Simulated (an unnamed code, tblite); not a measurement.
Species of one formula, C10H12CoF6O6 (quartet), each relaxed with PBE-D4/def2-SVP in the unnamed code.

The xTB rows come from tblite. Correlated methods freeze 27 core orbitals; core or outer-core shells of Co are correlated, in sets that lack core-valence functions. Single mean-field runs in def2-TZVP are fitted with def2-universal-jkfit.

Run but left out: HF/STO-3G (A: ⟨S²⟩ 4.96, where a pure state has 3.75).

Other spin states weren't relaxed.

A:

```
atom   x (Å)   y (Å)   z (Å)
  C1  -0.254  -0.867  -1.767
  C2  -1.556  -1.292  -2.405
  C3   0.766  -1.844  -1.577
  C4   1.999  -1.584  -0.967
  C5   3.053  -2.704  -0.901
  C6  -1.393   2.207   1.021
  C7  -2.349   3.375   0.963
  C8  -1.842   0.959   1.531
  C9  -1.028  -0.178   1.668
 C10  -1.683  -1.495   2.124
Co11   1.081   0.942   0.079
 F12   4.120  -2.387  -1.667
 F13   2.584  -3.899  -1.321
 F14   3.491  -2.854   0.369
 F15  -1.786  -2.330   1.055
 F16  -2.928  -1.327   2.627
 F17  -0.938  -2.115   3.056
 O18   1.698   2.600  -1.216
 O19   2.697   1.208   1.539
 O20  -0.169   0.354  -1.401
 O21   2.400  -0.485  -0.452
 O22  -0.208   2.420   0.589
 O23   0.214  -0.301   1.408
 H24   1.017   3.162  -0.777
 H25   1.240   2.309  -2.032
 H26   3.213   0.502   1.085
 H27   2.295   0.724   2.289
 H28  -2.031  -0.429  -2.908
 H29  -2.236  -1.628  -1.593
 H30  -1.433  -2.133  -3.113
 H31   0.585  -2.859  -1.951
 H32  -2.490   3.679  -0.096
 H33  -1.903   4.246   1.486
 H34  -3.336   3.147   1.407
 H35  -2.888   0.876   1.849
```

B:

Cartesian coordinates in Å:
```
C -0.0156 -2.5947 1.3969
C 0.4148 -4.0443 1.4022
C -0.4316 -1.9862 2.6157
C -0.8725 -0.6581 2.7033
C -1.3860 -0.1330 4.0573
C 0.0116 2.5959 -1.3970
C -0.4197 4.0453 -1.4043
C 0.4307 1.9870 -2.6148
C 0.8740 0.6599 -2.7008
C 1.3886 0.1340 -4.0541
Co 0.0002 0.0021 0.0016
F -0.6928 0.9632 4.4295
F -1.2843 -1.0431 5.0533
F -2.6889 0.2174 3.9547
F 1.2929 1.0453 -5.0496
F 0.6917 -0.9591 -4.4287
F 2.6898 -0.2219 -3.9488
O -2.0177 -0.2115 -0.8355
O 2.0214 0.2070 0.8323
O 0.0233 -1.9957 0.2712
O -0.9383 0.2123 1.7720
O -0.0256 1.9987 -0.2704
O 0.9402 -0.2100 -1.7688
H -2.4973 0.0116 -0.0108
H -2.0654 -1.1883 -0.8736
H 2.0802 1.1833 0.8711
H 2.4926 -0.0205 0.0038
H 1.5150 -4.0925 1.2509
H -0.0447 -4.5726 0.5427
H 0.1654 -4.5666 2.3448
H -0.4470 -2.5958 3.5273
H 0.0380 4.5747 -0.5445
H -1.5203 4.0933 -1.2550
H -0.1690 4.5668 -2.3470
H 0.4463 2.5959 -3.5268
```

**Question.** Estimate their order by electronic energy at ωB97X-V/def2-TZVP, counted from the lowest.

**Answer.** A (0.0) < B (5.4), in kJ/mol.

**Question.** Do the other levels pick the same lowest one?

**Answer.** Not HF/def2-SVP. Energies above each level's lowest (kJ/mol):

| level | A | B |
| --- | --- | --- |
| GFN1-xTB | 0.0 | 9.9 |
| GFN2-xTB | 0.0 | 20.4 |
| HF/def2-SVP | 4.0 | 0.0 |
| PBE-D4/def2-SVP | 0.0 | 20.1 |
| PBE-D4/def2-TZVP | 0.0 | 6.4 |
| r2SCAN-D4/def2-TZVP | 0.0 | 4.9 |
| PBE0-D4/def2-SVP | 0.0 | 16.1 |
| PBE0-D4/def2-TZVP | 0.0 | 4.7 |
| ωB97X-V/def2-TZVP | 0.0 | 5.4 |
| MP2/def2-SVP | 0.0 | 11.2 |
Point groups (tolerance 0.1 Å): A not assigned, B Ci. A and B have the same bonds, so they are conformers or stereoisomers. From def2-SVP to def2-TZVP the PBE0 values move by up to 11.4 kJ/mol, so results in the small set are rough.

Timing (inputs of 35 atoms), wall time on AMD EPYC 7R13, plus one NVIDIA H100 GPU: PBE-D4/def2-SVP single point in the unnamed code (2 runs), 5 to 7 s each on one NVIDIA H100 GPU, with 4 threads; PBE0-D4/def2-SVP single point in the unnamed code (2 runs), 7 to 8 s each on one NVIDIA H100 GPU, with 4 threads; PBE-D4/def2-TZVP single point in the unnamed code (2 runs), 10 to 14 s each on one NVIDIA H100 GPU, with 4 threads; PBE0-D4/def2-TZVP single point in the unnamed code (2 runs), 12 to 26 s each on one NVIDIA H100 GPU, with 4 threads; wB97X-V/def2-TZVP single point in the unnamed code (2 runs), 19 to 23 s each on one NVIDIA H100 GPU, with 4 threads. Each time covers all that its run computed. The hosts and some GPUs were shared with other jobs. The unnamed code was a development build.
